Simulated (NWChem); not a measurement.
```json
[
 {"": "A", "SMILES": "I/C=C\\C#C", "formula": "C4H3I", "geometry optimised at": "PBE0/def2-SVP"},
 {"": "B", "SMILES": "C[O][Ge][NH2]", "formula": "CH5GeNO, singlet", "geometry optimised at": "PBE0/def2-SVP"},
 {"": "C", "SMILES": "C[O][Pb][NH2]", "formula": "CH5NOPb, singlet", "geometry optimised at": "PBE0/def2-SVP"},
 {"": "D", "SMILES": "CO[Si]N", "formula": "CH5NOSi, singlet", "geometry optimised at": "PBE0/def2-SVP"}
]
```

### Question
Rank by vertical ionisation energy (ΔSCF), lowest first, as NWChem gives it at CAM-B3LYP/def2-SVP; def2 core potentials past Kr. Flexible species stand in one conformer each, which need not be the lowest.

### Answer
C (8.64 eV), A (8.87 eV), D (9.09 eV), B (9.69 eV)
